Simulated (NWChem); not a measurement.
```csv
,SMILES,formula,geometry optimised at
A,[Te]([SeH])Br,HTeSeBr,PBE0/def2-SVP
B,Cl[Se]I,SeICl,PBE0/def2-SVP
C,BCl,BH2Cl,PBE0/def2-SVP
D,F[Te][SeH],HTeSeF,PBE0/def2-SVP
```

Q: Rank by lowest singlet excitation energy, lowest first, as NWChem gives it at PBE0/def2-SVPD, TDA; def2 core potentials past Kr. Flexible species stand in one conformer each, which need not be the lowest.

A: B (2.17 eV), A (2.47 eV), D (2.90 eV), C (4.97 eV)
